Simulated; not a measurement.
Geometry optimisation, DFT LDA, scalar-relativistic, plane waves, PAW.

input.yaml

```yaml
crystal:
  lattice:
    - [5.048742, 0.0, 0.0]
    - [2.524371, 4.372339, 0.0]
    - [0.0, 0.0, 16.036426]
  atoms:
    - { symbol: H, position: [0.1666667, 0.1666667, 0.062358] }
    - { symbol: H, position: [0.6666667, 0.1666667, 0.062358] }
    - { symbol: H, position: [0.1666667, 0.6666667, 0.062358] }
    - { symbol: H, position: [0.6666667, 0.6666667, 0.062358] }
    - { symbol: C, position: [0.1666667, 0.1666667, 0.1309519] }
    - { symbol: C, position: [0.6666667, 0.1666667, 0.1309519] }
    - { symbol: C, position: [0.1666667, 0.6666667, 0.1309519] }
    - { symbol: C, position: [0.6666667, 0.6666667, 0.1309519] }
    - { symbol: C, position: [-0.1666667, 0.3333333, 0.163084] }
    - { symbol: C, position: [0.3333333, 0.3333333, 0.163084] }
    - { symbol: C, position: [-0.1666667, 0.8333333, 0.163084] }
    - { symbol: C, position: [0.3333333, 0.8333333, 0.163084] }
    - { symbol: C, position: [-0.1666667, 0.3333333, 0.2594805] }
    - { symbol: C, position: [0.3333333, 0.3333333, 0.2594805] }
    - { symbol: C, position: [-0.1666667, 0.8333333, 0.2594805] }
    - { symbol: C, position: [0.3333333, 0.8333333, 0.2594805] }
    - { symbol: C, position: [0.0, 0.0, 0.2916127] }
    - { symbol: C, position: [0.5, 0.0, 0.2916127] }
    - { symbol: C, position: [0.0, 0.5, 0.2916127] }
    - { symbol: C, position: [0.5, 0.5, 0.2916127] }
    - { symbol: F, position: [0.5, 0.0, 0.3764196] }
    - { symbol: F, position: [0.0, 0.5, 0.3764196] }
    - { symbol: F, position: [0.5, 0.5, 0.3764196] }
    - { symbol: F, position: [0.1532252, 0.028131, 0.398245], spin: 1.0 }
    - { symbol: H, position: [-0.0203848, 0.1906944, 0.4231882] }
magnetization:
  spin_polarized: true
basis:
  ecutwfc: 420.0
kpoints:
  mp_grid: { grid: [2, 2, 1] }
hamiltonian:
  xc: lda
  pseudopotentials: { kind: paw, paw: { folder: soft_1 } }
scf:
  occupations: { method: fermi_dirac, width: 0.02 }
  lower_state_search: "off"
relax:
  f_tol: 0.08
  max_steps: 25
  adjacent_minimum: "off"
  constraints: [{ sites: [0, 1, 2, 3, 4, 5, 6, 7, 8, 9, 10, 11] }]
```

Command:

```bash
$ dft run input.yaml --threads 1 --pin off --max-ram 3072MiB --backend cpu --events-out ev --progress --plain --runs-dir out
```

Where does it end, and by what steps?

The forces met the threshold. The force dipped under the threshold on the way, but the program's further checks kept it going. Limits of this set-up: coarse k mesh, thin slab, slab without dipole correction, no dispersion correction for a molecule that may bind weakly, PAW files made for another functional. After 11 steps the energy has fallen by 3.210 eV; F24 moved furthest, 1.43 Å.

```
step  energy less start (eV)  largest force component (eV/Å)  accepted
   0                  0.0000                           7.589       yes
   1                 -2.0410                           2.522       yes
   2                 -2.6434                           1.491       yes
   3                 -2.8996                           0.886       yes
   4                 -3.0676                           0.483       yes
   5                 -3.1556                           0.222       yes
   6                 -3.1896                           0.087       yes
   7                 -3.2002                           0.053       yes
   8                 -3.2043                           0.347       yes
   9                 -3.2069                           0.214       yes
  10                 -3.2098                           0.050       yes
  11                 -3.2098                           0.049       yes
```

```xyz
25
Lattice="5.0487 0.0000 0.0000 2.5244 4.3723 0.0000 0.0000 0.0000 16.0364" Properties=species:S:1:pos:R:3
H 1.262 0.729 1.000
H 3.787 0.729 1.000
H 2.524 2.915 1.000
H 5.049 2.915 1.000
C 1.262 0.729 2.100
C 3.787 0.729 2.100
C 2.524 2.915 2.100
C 5.049 2.915 2.100
C 0.000 1.457 2.615
C 2.524 1.457 2.615
C 1.262 3.644 2.615
C 3.787 3.644 2.615
C 0.001 1.449 4.164
C 2.524 1.457 4.153
C 1.269 3.648 4.164
C 3.779 3.648 4.167
C -0.001 -0.001 4.530
C 2.525 0.002 4.652
C 1.264 2.186 4.651
C 3.785 2.185 4.645
F 2.528 0.004 6.009
F 1.265 2.183 6.009
F 3.782 2.191 6.019
F -0.133 0.185 7.424
H -0.560 0.936 7.041
```

Whether the end is a true minimum wasn't checked by a vibrational analysis.

Run time: 90 s on 1 thread of Arm Neoverse V2, with other jobs on the host, peak memory 0.63 GiB.
